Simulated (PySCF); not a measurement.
Geometry (Å), atoms numbered from 1 in this order:
```xyz
18

C     3.6027    0.0796   -0.2310
C     2.1666   -0.1296   -0.1788
C     0.9691   -0.3103   -0.1431
C    -0.4741   -0.5067   -0.0840
F    -0.7942   -1.7495   -0.6240
C    -1.3149    0.5342   -0.8169
C    -2.6690    0.3090   -0.1659
O    -2.3832    0.0439    1.1922
C    -1.0708   -0.4432    1.3275
H     3.8473    1.0320   -0.7265
H     4.0406    0.0996    0.7790
H     4.0933   -0.7287   -0.7952
H    -0.9281    1.5398   -0.5936
H    -1.2895    0.3716   -1.9028
H    -3.1857   -0.5504   -0.6322
H    -3.3320    1.1854   -0.2228
H    -0.4788    0.2277    1.9730
H    -1.0598   -1.4562    1.7640
```

Geometry: PBE0-D3(BJ)/def2-SVP; GIAO shifts from PySCF, gas phase, non-relativistic, averaged over equivalent atoms.

At wB97X-D/pcSseg-1 (198 basis functions, 62 s wall time on 1 thread of an x86-64 server CPU, shared host):
```
      atoms  δ (ppm)
         C4     94.2
         C2     91.7
         C9     82.1
         C3     80.7
         C7     69.2
         C6     44.0
         C1      4.5
         F5   -158.5
         O8     33.2
        H18     4.09
        H16     3.98
        H15     3.91
        H17     3.77
        H14     2.07
H10/H11/H12     1.88
        H13     1.77
```

References, each an isolated molecule treated in the same way: TMS for 13C (184.54 ppm), 1H (31.38 ppm); CFCl3 for 19F (187.16 ppm); 17O (333.19 ppm) against H2O.

**Question.** What do these become at PBE0/pcSseg-1?

**Answer.** 
```json
{"atoms": "C4", "δ at PBE0/pcSseg-1": "94.2", "change": "+0.0"}
{"atoms": "C2", "δ at PBE0/pcSseg-1": "91.4", "change": "-0.3"}
{"atoms": "C9", "δ at PBE0/pcSseg-1": "82.0", "change": "-0.1"}
{"atoms": "C3", "δ at PBE0/pcSseg-1": "80.6", "change": "-0.1"}
{"atoms": "C7", "δ at PBE0/pcSseg-1": "69.5", "change": "+0.3"}
{"atoms": "C6", "δ at PBE0/pcSseg-1": "44.0", "change": "+0.0"}
{"atoms": "C1", "δ at PBE0/pcSseg-1": "4.7", "change": "+0.2"}
{"atoms": "F5", "δ at PBE0/pcSseg-1": "-163.6", "change": "-5.1"}
{"atoms": "O8", "δ at PBE0/pcSseg-1": "40.1", "change": "+6.9"}
{"atoms": "H18", "δ at PBE0/pcSseg-1": "4.09", "change": "+0.00"}
{"atoms": "H16", "δ at PBE0/pcSseg-1": "4.02", "change": "+0.04"}
{"atoms": "H15", "δ at PBE0/pcSseg-1": "3.95", "change": "+0.04"}
{"atoms": "H17", "δ at PBE0/pcSseg-1": "3.83", "change": "+0.06"}
{"atoms": "H14", "δ at PBE0/pcSseg-1": "2.06", "change": "-0.01"}
{"atoms": "H10/H11/H12", "δ at PBE0/pcSseg-1": "1.94", "change": "+0.06"}
{"atoms": "H13", "δ at PBE0/pcSseg-1": "1.81", "change": "+0.04"}
```

References, each an isolated molecule treated in the same way: 13C (σref 184.41), 1H (σref 31.27) vs TMS; 19F (σref 177.25) vs CFCl3; 17O (σref 334.56) against H2O.

The largest change is at O8 (ether oxygen). Cost: 198 basis functions, 46 s wall time on 1 thread of an x86-64 server CPU, shared host. The order of the carbon signals is the same at both levels.

Unscaled 19F shifts against computed CFCl3 carry errors that often reach 10 to 50 ppm. Experimental scales use liquid or dissolved standards, which lie at an offset from isolated H2O (liquid H2O: subtract about 36 ppm).
